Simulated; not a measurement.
The curium ion Cm4+, configuration [Rn] 5f6 (the NIST ground configuration). Method: scalar-relativistic Kohn-Sham, PBEsol, spin-polarised, spherical densities, finite nucleus; open shells are filled with parallel spins first (spin-orbit coupling, left out, can overturn this in heavy ions); Fermi nuclear charge, rms radius 5.8153 fm; computed with a radial shooting solver on a logarithmic mesh with Libxc functionals.

Normalised radial functions P(r) = r R(r), r in bohr:

r          6p down
0.0006971   0.0015
0.0008115   0.0019
0.0009372   0.0024
0.001082    0.0031
0.00125     0.0038
0.001455    0.0049
0.001681    0.0061
0.001941    0.0077
0.002241    0.0096
0.002589    0.0120
0.003014    0.0152
0.00348     0.0189
0.004019    0.0235
0.004642    0.0291
0.005404    0.0363
0.006241    0.0446
0.007208    0.0544
0.008324    0.0659
0.009613    0.0791
0.01119     0.0950
0.01292     0.1114
0.01493     0.1287
0.01724     0.1458
0.02007     0.1620
0.02318     0.1736
0.02677     0.1787
0.03091     0.1744
0.0357      0.1574
0.04156     0.1226
0.048       0.0725
0.05543     0.0069
0.06402    -0.0692
0.07452    -0.1500
0.08607    -0.2124
0.0994     -0.2439
0.1148     -0.2291
0.1326     -0.1596
0.1543     -0.0322
0.1782      0.1166
0.2058      0.2542
0.2377      0.3351
0.2768      0.3174
0.3196      0.1899
0.3691     -0.0214
0.4263     -0.2578
0.4923     -0.4416
0.5731     -0.5012
0.6619     -0.3929
0.7644     -0.1402
0.8828      0.1955
1.028       0.5477
1.187       0.8010
1.371       0.9297
1.583       0.9252
1.828       0.8109
2.128       0.6203
2.458       0.4255
2.839       0.2577
3.278       0.1364
3.817       0.0589
4.408       0.0222
5.09        0.0068

6p down: eigenvalue -61.839 eV, 4 radial nodes at r = 0.0562, 0.159, 0.364, 0.814 bohr, <r> = 1.62 bohr, 90 % of the charge inside 2.31 bohr.

The calculation behind this took 0.35 s (wall time) on one thread (processor not recorded).
